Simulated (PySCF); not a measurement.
Several orderings of computed values.

Species are written as SMILES; each is one conformer at its optimised geometry, gas phase (atoms past krypton carry core potentials, spin–orbit coupling is left out); the electronic structure was computed with PySCF and density fitting.

Dipoles, sizes and rotational constants follow the conformer. The torsions of the flexible species, by atom-mapped SMILES:
- `[CH2:1]=[CH:2][C:3](=[CH2:4])/[CH:5]=[CH:6]\[O:7][C:8]([CH3:9])=[O:10]`: C1–C2–C3–C4 -168°, C2–C3–C5–C6 52°, C5–C6–O7–C8 -178°, C6–O7–C8–C9 179°
- `[OH:1][B:2]([OH:3])[c:4]1[n:5][cH:6][s:7][n:8]1`: O1–B2–C4–N5 179°, H–O1–B2–O3 180°, H–O3–B2–O1 0°
- `[F:1][CH:2]([F:3])[O:4][C@:5]12[CH2:6][C@H:7]1[CH2:8]2`: F1–C2–O4–C5 170°, C2–O4–C5–C6 -102°
- `[CH3:1][CH2:2][NH+:3]([CH2:4][CH3:5])[CH2:6][CH3:7]`: C1–C2–N3–C4 -157°, C2–N3–C4–C5 77°, C2–N3–C6–C7 -158°
- `[CH3:1][CH2:2][SeH:3]`: H–Se3–C2–C1 -64°

**Question.** Rank by lowest singlet excitation, lowest first (TDDFT wB97X-D/def2-SVPD at PBE0-D3(BJ)/def2-SVP geometries).
A. `FC(F)O[C@]12C[C@H]1C2`
B. `C=CC(=C)/C=C\OC(C)=O`
C. `OB(O)C1=NSC=N1`
D. `[F][Zr]([F])([F])[c]1ccccc1`
E. `CC[NH+](CC)CC`

**Answer.** D (4.87 eV), C (5.05 eV), B (5.30 eV), A (7.57 eV), E (10.00 eV).

**Question.** Rank by static isotropic polarisability, lowest first (wB97X-D/def2-SVPD at PBE0-D3(BJ)/def2-SVP geometries).
A. `CC[NH+](CC)CC`
B. `[F][Zr]([F])([F])[c]1ccccc1`
C. `FC(F)O[C@]12C[C@H]1C2`
D. `CC[SeH]`

**Answer.** D (55.8 au), C (61.4 au), A (76.9 au), B (106.1 au).

**Question.** Give the two extremes of that set as polarisability volumes in Å³.

**Answer.** `CC[SeH]`: 8.26 Å³; `[F][Zr]([F])([F])[c]1ccccc1`: 15.73 Å³.

**Question.** Rank by HOMO–LUMO gap, highest first (wB97X-D/def2-SVPD at PBE0-D3(BJ)/def2-SVP geometries).
A. `CC[NH+](CC)CC`
B. `FC(F)O[C@]12C[C@H]1C2`
C. `C=CC(=C)/C=C\OC(C)=O`
D. `[F][Zr]([F])([F])[c]1ccccc1`

**Answer.** A (14.38 eV), B (11.66 eV), D (9.25 eV), C (8.92 eV).

**Question.** Give the two extremes of that set in kcal/mol.

**Answer.** `C=CC(=C)/C=C\OC(C)=O`: 206 kcal/mol; `CC[NH+](CC)CC`: 332 kcal/mol.

**Question.** Rank by HOMO energy, highest first (wB97X-D/def2-SVPD at PBE0-D3(BJ)/def2-SVP geometries).
A. `OB(O)C1=NSC=N1`
B. `C=CC(=C)/C=C\OC(C)=O`
C. `FC(F)O[C@]12C[C@H]1C2`
D. `[F][Zr]([F])([F])[c]1ccccc1`

**Answer.** B (-8.37 eV), C (-9.33 eV), D (-9.47 eV), A (-10.13 eV).

**Question.** Give the two extremes of that set in hartree.

**Answer.** `OB(O)c1ncsn1`: -0.372 Eh; `C=CC(=C)/C=C\OC(C)=O`: -0.307 Eh.

**Question.** Rank by smallest rotational constant, highest first (PBE0-D3(BJ)/def2-SVP).
A. `C1[C@H]2C[C@@]12OC(F)F`
B. `s1nc(B(O)O)nc1`
C. `CC[NH+](CC)CC`
D. `C=CC(=C)/C=C\OC(C)=O`
E. `CC[SeH]`

**Answer.** E (3.395 GHz), C (1.290 GHz), A (1.158 GHz), B (0.921 GHz), D (0.666 GHz).

**Question.** Rank by electronic spatial extent ⟨r²⟩ about the centre of nuclear charge, lowest first (wB97X-D/def2-SVPD at PBE0-D3(BJ)/def2-SVP geometries).
A. `CC[NH+](CC)CC`
B. `OB(O)c1ncsn1`
C. `C=CC(=C)/C=C\OC(C)=O`
D. `FC(F)O[C@]12C[C@H]1C2`
E. `CC[SeH]`

**Answer.** E (395 bohr²), D (987 bohr²), A (1027 bohr²), B (1137 bohr²), C (1773 bohr²).

**Question.** By how much do the two ends of that ranking differ?

**Answer.** By 1378 bohr², between `C=CC(=C)/C=C\OC(C)=O` and `CC[SeH]`.

Note: wB97X-D ran without an empirical dispersion term, which enters the total energy and its gradient alone.

Wall time of the runs with 9 to 23 atoms in the input: PBE0-D3(BJ)/def2-SVP geometry optimisation (5 runs), 15 s to 7.2 min each; TDDFT wB97X-D/def2-SVPD (6 runs), 16 s to 8.9 min each. They ran on one thread of Arm Neoverse V1 or Intel Xeon Platinum 8259CL (where recorded). Each time covers all that its run computed. Some hosts were shared with other jobs, which can slow a run.
